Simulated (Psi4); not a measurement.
## Extrapolating along a basis family

System: H$_{3}$AlOS$_{2}$, singlet, geometry from GFN2-xTB (such geometries of metal compounds can be far from the true shape). Level: MP2/cc-pV(D+d)Z (Psi4). Sums are taken with unrounded values, so a last digit can differ.

Input for Psi4:
```
memory 2 GB

molecule mol {
0 1
Al    0.355379   -0.156797    0.029220
O     1.799281   -0.863977    0.338583
H     2.664363   -1.242443    0.400968
S    -1.146580   -0.131904    1.639860
H    -0.313211   -0.770931    2.446140
S    -0.105778    0.747746   -1.914912
H    -1.327596    1.110075   -1.534793
}

set {
  basis cc-pv(d+d)z
  reference rhf
  freeze_core true
}

energy('mp2')
print_variables()
```

The same job in three bases:

```csv
basis,X,SCF energy (Eh),MP2 correlation (Eh)
cc-pV(D+d)Z,2,-1113.762283,-0.514119
cc-pV(T+d)Z,3,-1113.832603,-0.666883
cc-pV(Q+d)Z,4,-1113.849377,-0.723946
```

**Question.** Estimate the basis-set limit of both parts.

**Answer.** For E(X) = E∞ + A exp(-bX) three points give E∞ = E3 - (E3 - E2)²/(E1 + E3 - 2 E2) = -1113.849377 - (-0.016774)²/(0.053546) = -1113.85463 Eh, so the largest basis still lies 5.3 mEh above this estimate. The second step gains 0.24 of the first. Correlation goes as X⁻³: E∞ = (Y³E_Y - X³E_X)/(Y³ - X³) gives -0.73121 Eh from X = 2, 3 and -0.76559 Eh from X = 3, 4. Against the latter the three bases hold 67, 87, 95 % of the correlation energy: it converges far more slowly than the SCF part. The exponential form is used since the steps shrink steadily here. These limits are estimates from the fitted forms, not computed values.
